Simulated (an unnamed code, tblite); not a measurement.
Cost and result up the ladder for OsCpCl(PF3)2 (C5H5ClF6OsP2) (20 atoms). Charge 0, multiplicity 1. Geometry: PBE-D4/def2-SVP.

Cartesian coordinates in Å:
```
Os 0.142 -0.264 0.248
C -2.126 -0.339 0.180
C -1.601 0.595 -0.802
C -0.915 1.644 -0.096
C -1.013 1.365 1.328
C -1.746 0.143 1.474
H -2.708 -1.244 -0.029
H -1.752 0.539 -1.887
H -0.446 2.525 -0.551
H -0.603 1.973 2.142
H -1.917 -0.383 2.421
Cl 0.848 -1.820 1.969
P 2.182 0.568 0.253
F 2.715 1.302 1.577
F 2.505 1.766 -0.773
F 3.468 -0.339 -0.049
P 0.648 -1.656 -1.377
F 1.342 -3.084 -1.170
F 1.585 -1.153 -2.586
F -0.606 -2.138 -2.270
```

The unnamed code on 6 threads of Intel Xeon on a shared host; xTB runs through tblite. Times are rough, summed over both states, and most runs start from the orbitals of an earlier one. PBE0-D4/def2-SVP serves as the yardstick here, not as an exact answer. The other state is a triplet at its own geometry.

In the def2 sets Os takes a core potential; there is no spin–orbit coupling. The xTB rows come from tblite. Correlated methods freeze 26 core orbitals; core or outer-core shells of Os are correlated, in sets that lack core-valence functions.

xTB has no spin-polarisation term.

```json
{"level": "GFN1-xTB", "functions": "90", "wall time": "-", "triplet − singlet (eV)": "2.02", "difference from PBE0-D4/def2-SVP (eV)": "-0.50"}
{"level": "GFN2-xTB", "functions": "85", "wall time": "-", "triplet − singlet (eV)": "1.59", "difference from PBE0-D4/def2-SVP (eV)": "-0.92"}
{"level": "PBE-D4/def2-SVP", "functions": "265", "wall time": "25 s", "triplet − singlet (eV)": "2.28", "difference from PBE0-D4/def2-SVP (eV)": "-0.24"}
{"level": "PBE0-D4/def2-SVP", "functions": "265", "wall time": "34 s", "triplet − singlet (eV)": "2.52", "difference from PBE0-D4/def2-SVP (eV)": "0.00"}
{"level": "MP2/def2-SVP", "functions": "265", "wall time": "65 s", "triplet − singlet (eV)": "3.33", "difference from PBE0-D4/def2-SVP (eV)": "0.81"}
```
